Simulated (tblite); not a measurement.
Run record: tight-binding relaxation, `N#Cc1cc[o+]cc1`.

Computed with GFN2-xTB geometry optimisation, gas phase (tblite 0.8.0). Start geometry: from a force field or distance geometry. The input is one job of a driver script: a line of settings, then coordinates in Å.

Input:
```
{"job": {"kind": "relax", "xc": "GFN2-xTB", "basis": "xTB"}, "charge": 1, "multiplicity": 1}
N      3.394700     0.400900     0.000200
C      2.232200     0.271200    -0.009600
C      0.822800     0.093300     0.002300
C     -0.013000     1.221500    -0.022800
C     -1.387300     1.059000    -0.008100
O     -1.972100    -0.235400    -0.006000
C     -1.097100    -1.354200     0.006100
C      0.279900    -1.178400     0.015200
H      0.412200     2.215900    -0.022500
H     -2.048500     1.927100    -0.021300
H     -1.536400    -2.357000     0.017600
H      0.913900    -2.064600     0.023000
```

Output:
```
step      E/eV     max force
  0    -580.09356    3.737
  1    -580.20763   10.094
  2    -580.42386    2.796
  3    -580.57357    1.440
  4    -580.62000    0.716
  5    -580.66856    1.043
  6    -580.68869    0.727
  7    -580.69816    0.247
  8    -580.70465    0.493
  9    -580.71017    0.458
 10    -580.71195    0.170
 11    -580.71222    0.026
 12    -580.71226    0.023
 13    -580.71228    0.021
 14    -580.71229    0.012
 15    -580.71230    0.011
 16    -580.71231    0.014
 17    -580.71232    0.011
 18    -580.71232    0.004
```

«max force» is the largest atomic force in eV/Å.

Q: From which step on does the largest force stay under 0.1 eV/Å, and how much energy is left to gain from there?

A: From step 11 (0.026 eV/Å), 0.1 meV above the end.

In short: energy lowered by 14.3 kcal/mol over 18 steps; largest atomic force 0.004 eV/Å at the end.

On Intel Xeon Platinum 8488C, one thread, on a shared host, this took under 0.1 s wall.
Labels such as C1 count atoms from 1, the log's own numbers from 0.
